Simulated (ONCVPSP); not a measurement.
Rh: ONCV pseudisation with PBE, scalar-relativistic reference atom.

ONCVPSP 4.0.1 input, shortened (lines: element, Z, core and valence counts, functional; n l f; lmax; l rc ep ncon nbas qcut; lloc lpopt rc5 dvloc0; l nproj debl; icmod fcfact rcfact), PBE, scalar-relativistic:

```
  Rh 45.00    6    5        4      upf
    1    0    2.00
    2    0    2.00
    2    1    6.00
    3    0    2.00
    3    1    6.00
    3    2   10.00
    4    0    2.00
    4    1    6.00
    4    2    8.00
    5    0    0.75
    5    1    0.25
    2
    0    1.75    0.00    3    7    9.10
    1    1.50    0.00    3    6   10.70
    2    1.95    0.00    4    9    9.40
    4    5    1.15    0.00
    0    3    3.00
    1    2    1.00
    2    2    0.70
    3    5.75    1.75
```

What the tests gave:

- Cutoffs needed: 32 Ha and 39 Ha (the cutoffs (Ha) at which the residual kinetic energy of the hardest occupied pseudo-wave falls to 1 and 0.1 mHa per electron)
- Ghost test: no bound ghost flagged; GHOST(+) flagged for s at 370.4 eV
- Configuration tests: 1 of 4 tests not solved or not reliable
- rms error of d²Exc/dni dnj: 2.01 mHa without and 3.90 mHa with the model core

Generation and tests took about 3.6 s on one core of a shared server CPU.
